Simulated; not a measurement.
Er I, configuration [Kr] 4d10 4f12 5s2 5p5.75 6s2 6p0.25 (fractional occupations, a model configuration).

Method: Dirac Kohn-Sham, BLYP, spin-unpolarised, spherical densities, finite nucleus; open shells are shared between the two j in proportion to 2j + 1; Fermi nuclear charge, rms radius 5.2516 fm; computed with a radial shooting solver on a logarithmic mesh with Libxc functionals.

Energy parts (eV):
| part | energy |
|---|---|
| total | -356442.12 |
| kinetic | 393350.22 |
| electron-nucleus | -881763.34 |
| Hartree | 139591.81 |
| exchange-correlation | -7620.81 |

Orbitals (lengths in bohr, moments of r in powers of bohr; r(90%) holds 90 % of the orbital's charge):
| orbital | occ. | eigenvalue (eV) | <r^2> | <1/r> | <r> | r(90%) |
|---|---|---|---|---|---|---|
| 1s1/2 | 2 | -57301.89 | 0.0005680 | 77.54 | 0.02037 | 0.0369 |
| 2s1/2 | 2 | -9622.639 | 0.008776 | 18.65 | 0.08590 | 0.134 |
| 2p1/2 | 2 | -9167.085 | 0.006328 | 18.63 | 0.07146 | 0.118 |
| 2p3/2 | 4 | -8249.909 | 0.007547 | 16.15 | 0.07874 | 0.128 |
| 3s1/2 | 2 | -2156.774 | 0.05795 | 6.825 | 0.2249 | 0.331 |
| 3p1/2 | 2 | -1956.550 | 0.05362 | 6.742 | 0.2146 | 0.323 |
| 3p3/2 | 4 | -1763.935 | 0.06046 | 6.110 | 0.2283 | 0.342 |
| 3d3/2 | 4 | -1420.893 | 0.04763 | 5.996 | 0.2012 | 0.314 |
| 3d5/2 | 6 | -1378.790 | 0.04952 | 5.841 | 0.2055 | 0.319 |
| 4s1/2 | 2 | -426.2949 | 0.2918 | 2.855 | 0.5081 | 0.731 |
| 4p1/2 | 2 | -346.2535 | 0.3047 | 2.747 | 0.5171 | 0.753 |
| 4p3/2 | 4 | -302.8808 | 0.3428 | 2.528 | 0.5487 | 0.799 |
| 4d3/2 | 4 | -171.0424 | 0.3875 | 2.306 | 0.5774 | 0.869 |
| 4d5/2 | 6 | -163.1632 | 0.4026 | 2.252 | 0.5887 | 0.886 |
| 5s1/2 | 2 | -53.1047 | 1.767 | 1.067 | 1.252 | 1.81 |
| 5p1/2 | 1.91667 | -31.4770 | 2.282 | 0.9336 | 1.414 | 2.09 |
| 5p3/2 | 3.83333 | -26.0671 | 2.665 | 0.8548 | 1.527 | 2.26 |
| 4f5/2 | 5.14286 | -5.0704 | 0.9168 | 1.662 | 0.8148 | 1.43 |
| 6s1/2 | 2 | -4.2197 | 17.13 | 0.3259 | 3.871 | 5.77 |
| 4f7/2 | 6.85714 | -3.9842 | 0.9806 | 1.632 | 0.8367 | 1.47 |
| 5d3/2 | 0 | -1.6853 | 12.37 | 0.4431 | 3.102 | 5.29 |
| 6p1/2 | 0.0833333 | -1.4654 | 34.47 | 0.2320 | 5.434 | 8.34 |
| 5d5/2 | 0 | -1.4509 | 13.90 | 0.4208 | 3.279 | 5.62 |
| 6p3/2 | 0.166667 | -1.2026 | 41.10 | 0.2123 | 5.930 | 9.12 |

The highest occupied level is 6p3/2 at -1.203 eV. The configuration is held as typed, so some empty levels lie below it. Summed over all electrons, <r^2> = 81.08 bohr^2, which gives a Langevin (diamagnetic) susceptibility term of -64.2 x 10^-6 cm^3/mol. The electron density at the nucleus is 8.731e+05 e/bohr^3. The density falls to 0.001 e/bohr^3 at r = 5.16 bohr.

The calculation behind this needed 0.3 s of wall time on one thread (processor not recorded).
